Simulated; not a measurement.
Ag(CO)Me (C2H3AgO). Charge 0, multiplicity 1. Geometry PBE-D4/def2-SVP.

```xyz
7

Ag   -0.300   -0.450    0.293
C    -1.274   -1.938    1.249
O    -1.822   -2.785    1.789
C     0.705    1.075   -0.692
H    -0.009    1.813   -1.112
H     1.314    0.673   -1.528
H     1.386    1.612    0.001
```

In the def2 sets Ag takes a core potential; there is no spin–orbit coupling.

**Question.** Estimate the orbital energies around the gap (eV) with PBE-D4/def2-TZVP, r2SCAN-D4/def2-TZVP, PBE0-D4/def2-SVP, PBE0-D4/def2-TZVPD, CAM-B3LYP-D4/def2-TZVP.

**Answer.** 
```csv
orbital,PBE-D4/def2-TZVP,r2SCAN-D4/def2-TZVP,PBE0-D4/def2-SVP,PBE0-D4/def2-TZVPD,CAM-B3LYP-D4/def2-TZVP
HOMO−9,-12.59,-13.01,-14.53,-14.45,-16.04
HOMO−8,-12.44,-12.94,-14.44,-14.42,-16.04
HOMO−7,-9.22,-9.53,-10.70,-10.76,-12.21
HOMO−6,-9.22,-9.53,-10.70,-10.76,-12.21
HOMO−5,-8.12,-8.42,-9.85,-9.90,-11.33
HOMO−4,-8.12,-8.42,-9.85,-9.90,-11.33
HOMO−3,-8.00,-8.27,-9.44,-9.47,-10.90
HOMO−2,-7.93,-8.17,-9.26,-9.33,-10.72
HOMO−1,-7.93,-8.17,-9.26,-9.33,-10.72
HOMO,-5.48,-5.59,-6.27,-6.39,-7.67
LUMO,-3.23,-3.06,-2.26,-2.28,-1.16
LUMO+1,-3.23,-3.06,-2.26,-2.28,-1.16
LUMO+2,-0.09,0.33,0.81,0.44,1.26
LUMO+3,0.20,0.64,0.94,0.59,1.59
LUMO+4,0.20,0.64,0.94,0.80,1.59
LUMO+5,0.63,1.36,1.62,0.80,1.76
```

Wall times with 7 atoms in the input: PBE0-D4/def2-SVP single point, 1.4 s; PBE-D4/def2-TZVP single point, 2.5 s; PBE0-D4/def2-TZVPD single point, 3.1 s; r2SCAN-D4/def2-TZVP single point, 3.2 s; CAM-B3LYP-D4/def2-TZVP single point, 3.2 s. They ran on 4 threads of Intel Xeon at 2.5 GHz. Each time covers all that its run computed. The hosts were shared, and the program was a development build.
